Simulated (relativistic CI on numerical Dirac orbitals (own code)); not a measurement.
**Lr⁴⁺: 4f photoemission**

Computed with this model: Dirac-Coulomb-Breit CI, KLI orbitals optimised for each configuration, QED by a radiative potential, multiplet model of photoemission in the sudden approximation, unscaled Slater integrals; configurations [Rn] 5f13 → [Xe] 4f13 5d10 5f13 6s2 6p6; 80 K; Lorentzian 0.35 eV and Gaussian 0.6 eV FWHM. Energies are those of the free ion, without screening or charge transfer. The energies are binding energies and can lie tens of eV above those of solids. S is read from ⟨S²⟩ = S(S + 1).

Field parameters in Wybourne normalisation; cubic f-shell fields have B⁴₄ = √(5/14) B⁴₀ and B⁶₄ = −√(7/2) B⁶₀. The field is a parameter set, without covalency.

free ion: ground-state S = 0.50, centroid 720.36 eV. Peaks (eV, height): 708.9 (67), 709.9 (88), 712.5 (82), 714.2 (17), 715.0 (18), 732.2 (100), 733.8 (87).

D3d, B20 = -4290, B40 = -550, B43 = 100, B60 = 1140, B63 = 2310, B66 = 690 cm⁻¹: ground-state S = 0.50, centroid 720.36 eV. Peaks (eV, height): 709.0 (72), 709.8 (87), 712.6 (71), 714.3 (16), 715.1 (16), 732.2 (100), 733.8 (78).

C2v, B20 = 300, B22 = -1240, B40 = -110, B42 = 1970, B44 = -90, B60 = -900, B62 = -50, B64 = -1720, B66 = -1960 cm⁻¹: ground-state S = 0.50, centroid 720.36 eV. Peaks (eV, height): 708.9 (69), 709.9 (85), 712.5 (75), 714.2 (16), 715.1 (17), 732.2 (100), 733.8 (78).

Oh, B40 = -6660, B60 = 1200 cm⁻¹: ground-state S = 0.50, centroid 720.36 eV. Peaks (eV, height): 709.0 (64), 710.0 (73), 712.6 (65), 714.4 (14), 715.2 (13), 732.3 (100), 733.9 (57).

Strongest unbroadened transitions for Oh, B40 = -6660, B60 = 1200 cm⁻¹:

```
Energy (eV)  Relative strength
     708.85              100.0
     708.91               63.3
     709.52               93.7
     710.05               67.1
     710.06               45.7
     710.07               63.3
     710.61               34.9
     712.48               57.7
     712.59               48.8
     712.96               38.4
     732.12               84.9
     732.14               60.3
     732.20               90.8
     732.44               50.2
     732.70               51.5
     733.74               44.9
     733.99               56.8
     734.01               44.0
```
